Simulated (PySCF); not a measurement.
**Substituent effects on chemical shifts**

Parent skeleton `[CH:1]1=[CH:2][GeH2:3][CH:4]=[CH:5]1`; one hydrogen on atom 1 is replaced by X. Hydrogens on one atom are averaged.

How the numbers were obtained: shielding tensors at PBE0/pcSseg-1 (GIAO), geometry from PBE0-D3(BJ)/def2-SVP, in PySCF 2.14 (isolated molecule, equivalent nuclei averaged, relativity neglected, one computed conformer).

Chemical shifts δ = σref − σ; TMS for ¹³C (σ = 184.41 ppm) and ¹H (σ = 31.27 ppm); GeMe4 for ⁷³Ge (σ = 1330.28 ppm), all at this level.

Parent (X = H): C1 154.1, C2 136.0, Ge3 -153.2, C4 136.0, C5 154.1, H(C2) 6.48, H(Ge3) 4.67, H(C4) 6.48, H(C5) 7.11 ppm. Effects are Δδ = δ(X) − δ(H), positive for deshielding.

Known members:
```json
{"X": "B(OH)2", "C1": "+7.7", "C2": "+20.9", "Ge3": "+8.1", "C4": "-3.5", "C5": "+4.0", "H(C2)": "+1.18", "H(Ge3)": "+0.06", "H(C4)": "-0.12", "H(C5)": "+0.49"}
{"X": "CH=NMe", "C1": "+6.1", "C2": "+2.2", "Ge3": "+11.5", "C4": "+0.6", "C5": "+1.6", "H(C2)": "+1.15", "H(Ge3)": "+0.13", "H(C4)": "+0.04", "H(C5)": "+0.07"}
{"X": "COCH3", "C1": "+6.6", "C2": "+13.7", "Ge3": "+8.8", "C4": "+2.2", "C5": "-1.3", "H(C2)": "+1.38", "H(Ge3)": "+0.12", "H(C4)": "+0.11", "H(C5)": "+0.29"}
```

Four more derivatives gave (Δδ, ppm):
| compound | C1 | C2 | Ge3 | C4 | C5 | H(C2) | H(Ge3) | H(C4) | H(C5) |
| --- | --- | --- | --- | --- | --- | --- | --- | --- | --- |
| 1 | +10.1 | -11.7 | +15.7 | +2.4 | +2.9 | -0.67 | +0.07 | +0.07 | -0.21 |
| 2 | +1.6 | -9.9 | +11.3 | +2.0 | +3.2 | -0.35 | +0.12 | +0.09 | -0.32 |
| 3 | +1.9 | +1.4 | +15.1 | +2.7 | -2.6 | +0.47 | +0.18 | +0.18 | +0.10 |
| 4 | +22.5 | -50.4 | +19.8 | +3.1 | +2.2 | -2.38 | +0.11 | +0.07 | -0.29 |

Question: Their substituents are CF3, CH2SiH3, Cl, OGeH3. Which is which?

Answer: 1: X = CH2SiH3 ([SiH3]CC1=[CH][GeH2][CH]=C1); 2: X = Cl (ClC1=[CH][GeH2][CH]=C1); 3: X = CF3 (FC(F)(F)C1=[CH][GeH2][CH]=C1); 4: X = OGeH3 ([GeH3][O]C1=[CH][GeH2][CH]=C1).

Timing: 8 timed runs behind this (PBE0/pcSseg-1 NMR shielding; inputs of 11 to 17 atoms) took 13 to 44 s of wall time each (median 41 s), on one thread of various Arm Neoverse processors (where recorded). Some hosts were shared with other jobs.
